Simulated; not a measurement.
## Relative stability

Two relaxed structures of CHBClF, closed shell (PBE0-D4/def2-TZVP; forces vanish, vibrations not checked).

A:

```
5
angstrom
F 0.9003 1.4752 -0.4009
C -0.0635 0.6210 0.0079
B 0.0470 -0.7704 0.0029
Cl 0.0818 -2.4431 0.0360
H -0.9656 1.1173 0.3541
```

B:

```xyz
5
angstrom
F 2.0196 -1.1018 -0.5367
C -0.4356 -0.4201 0.2420
B 0.8418 -0.7749 -0.1631
Cl -1.5542 -1.6405 0.7662
H -0.8060 0.5950 0.2585
```

Computed with an electronic-structure code (basis: def2-TZVPP); correlated methods freeze the cores. B3LYP uses VWN-RPA correlation.

Task: Which structure is lower at CCSD(T), and by how much? (To be estimated.)

Result: The calculation gives: B, by 0.844 eV (electronic energy, against the other). By their contacts, A is CHBClF ([F][CH][B][Cl]) and B is CHBClF ([F][B][CH][Cl]).

All methods give the same order:

| method | E(B) − E(A) (eV) |
| --- | --- |
| PBE-D4 | -0.780 |
| r2SCAN-D4 | -0.815 |
| PBE0-D4 | -0.827 |
| B3LYP-D4 | -0.835 |
| wB97M-V | -0.867 |
| HF | -0.916 |
| MP2 | -0.933 |
| CCSD | -0.861 |
| CCSD(T) | -0.844 |

No T1 diagnostic of these runs exceeds 0.014.

Labels in which every atom is bracketed show which atoms are joined, not bond orders.

For scale, one of the runs: CCSD(T)/def2-TZVPP, 149 basis functions, launched by `dft run in.yaml --threads 2 --pin off --events-out ev --progress --plain --max-ram 4352MiB`. Time: 20 s of wall clock on 2 CPU threads of an Arm Neoverse V1; the host was shared. Peak host memory: 0.97 GiB.
